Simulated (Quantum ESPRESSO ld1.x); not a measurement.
Values are calculated unless marked as measured or tabulated.
Q: These are the eigenvalues of the occupied orbitals of an atom or ion with whole-number occupations (eV). Code: ld1.x of Quantum ESPRESSO 7.5. Model: scalar-relativistic Kohn-Sham, LDA (Slater exchange, VWN5 correlation), spin-polarised, spherical densities, point nucleus.

1s up: -125802
1s down: -125802
2s up: -24004.2
2s down: -24004.1
2p up: -19738.1
2p down: -19737.9
3s up: -6298.13
3s down: -6298.02
3p up: -5124.15
3p down: -5124.03
3d up: -4159.83
3d down: -4159.72
4s up: -1805.18
4s down: -1805.02
4p up: -1422.04
4p down: -1421.87
4d up: -1055.72
4d down: -1055.53
4f up: -674.081
4f down: -673.893
5s up: -580.518
5s down: -580.125
5p up: -457.389
5p down: -456.938
5d up: -331.591
5d down: -330.932
6s up: -246.808
6s down: -244.574
6p up: -205.903

Which element is it, and in what charge state? The configuration may be excited. Open shells, if any, are filled with parallel spins first.

A: Z = 95, americium, charge +13: Am13+ in [Hg] 6p2. The list shows which subshells hold electrons but not how many an open one holds; the 1s level, -4623.1 hartree, gives Z - s = 96.2 by -(Z - s)^2/2, which with screening and relativity narrows Z to a few neighbours, and the depths of the outer levels then fix element, charge and occupations together.

Cost: the calculation behind this took 1.1 s on one thread (processor not recorded).
